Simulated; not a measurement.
A set of 12 reactions (redistribution), with CCSD(T)/CBS values in kJ/mol:

| reaction | ΔE |
| --- | --- |
| `[CH3][Zn][F]` + `CCB(O)O` → `C[CH2][Zn][F]` + `CB(O)O` | 21.4 |
| `N#[C][Ge]([F])([F])[F]` + `C[O][In]([Cl])[Cl]` → `C[O][Ge]([F])([F])[F]` + `N#[C][In]([Cl])[Cl]` | -51.1 |
| `[Cl][Sn][Cl]` + `C[CH2][Cd][NH2]` → `C[CH2][Sn][Cl]` + `[NH2][Cd][Cl]` | 11.3 |
| `O[Si](O)(F)[SeH]` + `[OH][GeH]([SH])[CH2]F` → `[OH][GeH]([SH])[SeH]` + `O[Si](O)(F)CF` | -16.4 |
| `B1CC[SiH2]1` + `[CH3][AlH][C](=O)S` → `S[SiH]1BCC1` + `[CH3][AlH][CH]=O` | -38.5 |
| `[OH][GeH2][NH][SiH](O)Cl` + `O[SiH](F)[SiH3]` → `O[Si@H](Cl)[Si@@H](O)F` + `[OH][GeH2][NH][SiH3]` | 44.3 |
| `C[SiH2]O` + `O/[C]([AlH2])=C\Cl` → `O[SiH2]/C(O)=C\Cl` + `[CH3][AlH2]` | 28.4 |
| `[CH3][GeH2][SiH2]Cl` + `[CH3][GeH]([SiH3])[PH2]` → `[CH3][GeH2][SiH2]P` + `[CH3][GeH]([SiH3])[Cl]` | 19.1 |
| `[CH3][AlH][NH][SiH2]C` + `C=CSC[SiH3]` → `C=CS[SiH2]C` + `[CH3][AlH][NH]C[SiH3]` | 46.5 |
| `CB([SeH])[SeH]` + `C=C(O)B[SiH3]` → `C=C([SeH])B[SiH3]` + `CB(O)[SeH]` | -68.5 |
| `O[SiH](F)[S][GeH3]` + `C[SiH2]C(O)F` → `F[SiH](F)[S][GeH3]` + `C[SiH2]C(O)O` | -37.2 |
| `O[Si](O)(F)[SeH]` + `[CH3][GeH2][F]` → `[CH3][GeH2][SeH]` + `O[Si](O)(F)F` | -96.4 |

Gas-phase electronic energies from the program, PBE0-D4/def2-TZVP geometries. CCSD(T)/CBS is the MP2 limit (def2-TZVPP, def2-QZVPP) plus CCSD(T) − MP2 in def2-TZVPP, frozen cores. This one scheme is used for every species. Double bonds are as drawn, so ΔE can hold a change between cis and trans. DFT in def2-TZVPP. B3LYP here is the variant with VWN-RPA as its local correlation; programs differ in this. def2 core potentials past Kr. For Cd, Ge, In, Se, Sn outer-core shells are correlated without core-valence functions, which leaves a few kJ/mol of doubt a bond. Scalar relativity is left out up to krypton. Each species was taken in one conformer, which may not be the lowest.

Problem. Give the mean, mean absolute and largest difference (level minus CCSD(T)/CBS, kJ/mol) for: r2SCAN-D4, B3LYP-D4, ωB97X-V, ωB97M-V, B2PLYP, PBE, r2SCAN, B3LYP, HF/def2-TZVPP, SCS-MP2/def2-TZVPP, CCSD/def2-TZVPP, HF/def2-QZVPP, MP2/def2-QZVPP, SCS-MP2/def2-QZVPP. (Estimate.)

Solution. The calculation gave: 
```
             level  mean  mean absolute  largest
         r2SCAN-D4   3.2            4.6     16.6
          B3LYP-D4   1.2            4.2     10.2
           ωB97X-V   0.1            3.1      9.6
           ωB97M-V   0.0            2.3      5.5
            B2PLYP   0.8            3.2     10.1
               PBE   4.2            8.7     19.1
            r2SCAN   3.2            4.7     16.8
             B3LYP   1.2            5.1     13.6
     HF/def2-TZVPP  -6.6            8.7    -21.9
SCS-MP2/def2-TZVPP  -0.8            2.4      6.5
   CCSD/def2-TZVPP  -2.0            2.6     -8.6
     HF/def2-QZVPP  -6.7            8.7    -21.8
    MP2/def2-QZVPP   0.6            2.3      9.7
SCS-MP2/def2-QZVPP  -0.6            2.3     -5.4
```

The largest T1 diagnostic in the set is 0.016, for `[CH3][AlH][C](=O)S` (customary mark 0.02).

CCSD(T)/CBS is a level of theory with its own doubt, and the functionals carry their triple-zeta basis error, so these figures describe this set and don't rank the functionals.

Wall times of runs on species here (3 to 15 atoms): PBE0-D4/def2-TZVPP single point (47 runs), 0.75 to 24 s each on 2 to 4 threads, plus one NVIDIA H100 GPU for one of the runs; r2SCAN-D4/def2-TZVPP single point (47 runs), 1.4 to 25 s each on 2 to 4 threads, plus one NVIDIA H100 GPU for one of the runs; B97M-V/def2-TZVPP single point (30 runs), 2 to 41 s each on 2 to 4 threads; wB97M-V/def2-TZVPP single point (47 runs), 2.8 to 59 s each on 2 to 4 threads, plus one NVIDIA H100 GPU for one of the runs; PBE0-D4/def2-TZVP relaxation (47 runs), 4.3 s to 7.6 min each on 2 to 4 threads, plus one NVIDIA H100 GPU for 3 of the runs; CCSD(T)/def2-TZVPP single point (45 runs), 2.4 s to 13 min each on 2 to 4 threads, plus one NVIDIA H100 GPU for 5 of the runs. They ran on various AMD EPYC, Arm Neoverse and Intel Xeon processors (where recorded). Some hosts and some GPUs were shared with other jobs. The program was a development build.
